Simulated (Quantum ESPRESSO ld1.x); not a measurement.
All-electron atom: Md11+ in [Rn] 5f4. Calculated with ld1.x of Quantum ESPRESSO 7.5: Dirac Kohn-Sham, relativistic LDA (MacDonald-Vosko exchange, VWN5 correlation), spin-unpolarised, spherical densities, point nucleus; open shells fill j = l - 1/2 first.

Spin-orbit splittings of the eigenvalues, e(l+1/2) - e(l-1/2), with zeta = 2 splitting/(2l+1) and mean radii in bohr:

shell	occ.	splitting (eV)	zeta (eV)	<r> j=l-1/2	<r> j=l+1/2
2p	6	6061	4040	0.03899	0.05048
3p	6	1433	955.3	0.1193	0.1398
3d	10	274.5	109.8	0.1198	0.1257
4p	6	392.2	261.4	0.2720	0.3110
4d	10	69.57	27.83	0.3039	0.3150
4f	14	19.59	5.597	0.2965	0.3018
5p	6	106.0	70.66	0.5682	0.6446
5d	10	16.48	6.592	0.6911	0.7145
5f	4	3.293	0.9407	0.8434	0.8564
6p	6	26.95	17.97	1.160	1.301

Run time: the calculation behind this took 0.92 s of wall time on one thread of Intel Xeon at 2.6 GHz. The host was shared with other jobs, which can slow a run.
